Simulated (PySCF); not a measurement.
## Magnetic susceptibility: SMILES FC(CC(C#C)=O)F, C5H4F2O

Cartesian coordinates in Å; atom numbers follow the order of the lines, from 1:
```xyz
12

C     2.8166    0.1556    1.2126
C     1.6830    0.3790    0.8842
C     0.3217    0.6712    0.5284
O    -0.3097    1.5801    1.0009
C    -0.2254   -0.2793   -0.5274
C    -1.7460   -0.2323   -0.5807
F    -2.2795   -1.0846    0.3260
F    -2.1970   -0.6422   -1.7919
H     3.8096   -0.0485    1.4911
H     0.1690    0.0278   -1.5000
H     0.1100   -1.2998   -0.3315
H    -2.1511    0.7724   -0.3847
```

Method: GIAO PBE0/pcSseg-1 magnetisability, rotational g tensor and spin-rotation constants, non-relativistic, gas phase in PySCF. Geometry: GFN2-xTB.

How diamagnetic is it, and how anisotropic?

Isotropic -914 × 10⁻³⁰ J/T², or -55.0 × 10⁻⁶ cm³/mol; principal values -1035, -962, -745 × 10⁻³⁰ J/T², anisotropy 261 × 10⁻³⁰ J/T² (root of half the summed squared differences of the principal values). The susceptibility is in cgs units.

Split it along the inertial axes a, b, c into diamagnetic and paramagnetic parts about the centre of mass, with the quadrupole moment.


```
axis  χ (10⁻⁶ cm³/mol)  diamagnetic (10⁻⁶ cm³/mol)  paramagnetic (10⁻⁶ cm³/mol)  summed x² of all electrons (Å²)  quadrupole Θ (D Å)
   a             -57.9                      -327.8                        269.9                            237.5               +5.12
   b             -45.9                     -1138.9                       1093.0                             46.4               -3.71
   c             -61.3                     -1204.4                       1143.1                             30.9               -1.41
```
Anisotropies 2χaa − χbb − χcc = -8.6 and 2χbb − χaa − χcc = +27.4 × 10⁻⁶ cm³/mol. Θ is traceless in Buckingham's convention.

And the rotational g tensor?


```csv
axis,rotational constant (GHz),g,nuclear part,electronic part
a,4.5802,-0.0500,0.5307,-0.5807
b,1.0334,-0.0146,0.5160,-0.5306
c,0.9818,-0.0074,0.5199,-0.5273
```
Asymmetric top; isotopes 12C, 19F, 1H, 16O; no vibrational averaging.

Cost: the PySCF run behind this (12 atoms in its input) needed 34 s (wall time) on one thread of Arm Neoverse N1, with a peak memory of 0.74 GiB. The host was shared, so the time is rough.
